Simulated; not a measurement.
Gas-phase electronic energies from the program, PBE0-D4/def2-TZVP geometries. CBS: MP2 limit from def2 TZ/QZ plus the TZ coupled-cluster correction, frozen cores. This one scheme is used for every species. DFT in def2-TZVPP. HSE06 is defined as in plane-wave codes. For Ga outer-core shells are correlated without core-valence functions, which leaves a few kJ/mol of doubt a bond. Scalar relativity is left out up to krypton. One conformer a species, not always the lowest. Close contacts that the SMILES don't draw, and that count in the energies: Ga···F 2.19 Å in `FC[O][GaH][F]`.

Reaction (formal loss of a carbene): `FC[O][GaH][F]` → `[CH]F` + `[OH][GaH][F]`

Is it downhill or uphill in electronic energy at CCSD(T)/CBS, and by how much? (An estimate is asked.)

The calculation gave: Uphill: ΔE = +3.72 eV.

What do these levels give: LDA (SPW92), r2SCAN0-D4, revPBE, BLYP, HSE06, MP2/def2-TZVPP? (Estimate.)

Computed: LDA (SPW92) 4.46, r2SCAN0-D4 4.07, revPBE 3.56, BLYP 3.46, HSE06 3.93, MP2/def2-TZVPP 3.95 eV.

Largest T1 diagnostic among the species: 0.018.

At CCSD(T), def2-SVP lies +0.18 eV from the extrapolated value and def2-TZVPP +0.00 eV. Leaving LDA and LC-ωPBE aside and taking each functional with its dispersion term where it has one, the values, not all of them listed here, spread over 0.45 eV, from BLYP-D4 to r2SCAN0-D4. LDA lies +0.63 eV from PBE without D4. The D4 term adds +0.11 eV with B3LYP and +0.06 eV with PBE0; it sums over pairs of atoms, weighted by their polarisabilities, and B3LYP, whose exchange is more repulsive, gets the larger term.

B3LYP here is the variant with VWN-RPA as its local correlation; programs differ in this.

Wall times of runs on species here (3 to 8 atoms): BLYP-D4/def2-TZVPP single point (3 runs), 0.61 to 1.2 s each; LC-wPBE/def2-TZVPP single point (2 runs), 0.96 to 1.2 s each; r2SCAN0-D4/def2-TZVPP single point (3 runs), 1.4 to 3 s each; CCSD(T)/def2-SVP single point (3 runs), 0.46 to 4.2 s each; CCSD(T)/def2-TZVPP single point (3 runs), 1.8 to 36 s each; PBE0-D4/def2-TZVP vibrational analysis (3 runs), 5.5 to 66 s each. They ran on 2 to 4 threads of Intel Xeon 6975P-C (where recorded). Some hosts were shared, and the program was a development build.
